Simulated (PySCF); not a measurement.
# A survey of ¹⁵N NMR shifts

Computational details: PBE0/pcSseg-1 with gauge-including orbitals, GFN2-xTB structure, in PySCF (rapidly exchanging positions averaged, no relativistic terms, no solvent, one conformer).

Shieldings were converted by a linear fit to measured shifts: ¹⁵N: δ = -148.07 − 0.921σ (rms 6.3 ppm, 71 shifts vs CH3NO2, solution or neat liquid). A few per cent of atoms miss by over 2 rms, more outside the fitted compound classes.

Problem. Give the ¹⁵N shifts of `C[SiH](C)n1nncc1[SiH3]`, `C[SiH2][Si@@H]1C[SiH2][C@@H]1C#N`, `CCc1nnc(C)s1`, `CCNN(C)C(C)(C)C`.

Solution. 
| compound | environment | δ (ppm) |
| --- | --- | --- |
| [CH3:1][SiH:2]([CH3:3])[n:4]1[n:5][n:6][cH:7][c:8]1[SiH3:9] | N5: pyridine-type nitrogen of an azole | -2.1 |
| [CH3:1][SiH:2]([CH3:3])[n:4]1[n:5][n:6][cH:7][c:8]1[SiH3:9] | N6: pyridine-type nitrogen of an azole | -30.7 |
| [CH3:1][SiH:2]([CH3:3])[n:4]1[n:5][n:6][cH:7][c:8]1[SiH3:9] | N4: pyrrole-type ring nitrogen | -137.6 |
| C[SiH2][Si@@H]1C[SiH2][C@@H]1C#N | nitrile nitrogen | -126.3 |
| [CH3:1][CH2:2][c:3]1[n:4][n:5][c:6]([CH3:7])[s:8]1 | N5: pyridine-type nitrogen of an azole | -30.3 |
| [CH3:1][CH2:2][c:3]1[n:4][n:5][c:6]([CH3:7])[s:8]1 | N4: pyridine-type nitrogen of an azole | -32.4 |
| [CH3:1][CH2:2][NH:3][N:4]([CH3:5])[C:6]([CH3:7])([CH3:8])[CH3:9] | N3: nitrogen bonded to O or N | -284.2 |
| [CH3:1][CH2:2][NH:3][N:4]([CH3:5])[C:6]([CH3:7])([CH3:8])[CH3:9] | N4: nitrogen bonded to O or N | -295.1 |

Cost: 4 timed runs behind this (PBE0/pcSseg-1 NMR shielding; inputs of 16 to 27 atoms) took 20 s to 2.9 min of wall time each, on one thread of AMD EPYC 9R14 or Intel Xeon at 2.7 GHz (where recorded). Some hosts were shared, so the times are rough.
